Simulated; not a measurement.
Species: the francium ion Fr3+. Configuration: [Xe] 4f14 5d8 6s2 6p6 (not the ground configuration). Method: scalar-relativistic Kohn-Sham, SCAN, spin-unpolarised, spherical densities, finite nucleus; meta-GGA in the generalised Kohn-Sham scheme; Fermi nuclear charge, rms radius 5.6951 fm; computed with a radial shooting solver on a logarithmic mesh with Libxc functionals.

Normalised radial functions P(r) = r R(r), r in bohr:

```
   r/bohr * 6s, o 6p (the largest magnitude, 0.92, reaches the edge; | marks zero, & curves that meet)
 0.002281                             o  *
 0.003599                             o  *
 0.005723                             |o *
  0.00903                             | o*
  0.01425                             |* o
  0.02266                           * |   o
  0.03575                        *    |   o
   0.0564                          *  | o
  0.08971                         o   |    *
   0.1415                        o    |     *
   0.2233                      *      |    o
   0.3552                        *    |     o
   0.5603                  o          |              *
   0.8841                       o    *|
    1.406  *                          |                   o
    2.218            *                |                     o
      3.5                          *  |      o
    5.567                             &
    8.783                             &
```

6s: eigenvalue -60.595 eV, 5 radial nodes at r = 0.0170, 0.0689, 0.177, 0.394, 0.873 bohr, <r> = 1.65 bohr, 90 % of the charge inside 2.35 bohr. 6p: eigenvalue -40.659 eV, 4 radial nodes at r = 0.0640, 0.183, 0.426, 0.989 bohr, <r> = 1.97 bohr, 90 % of the charge inside 2.81 bohr.

Time and hardware: the calculation behind this took 0.16 s of wall time on one thread (processor not recorded).
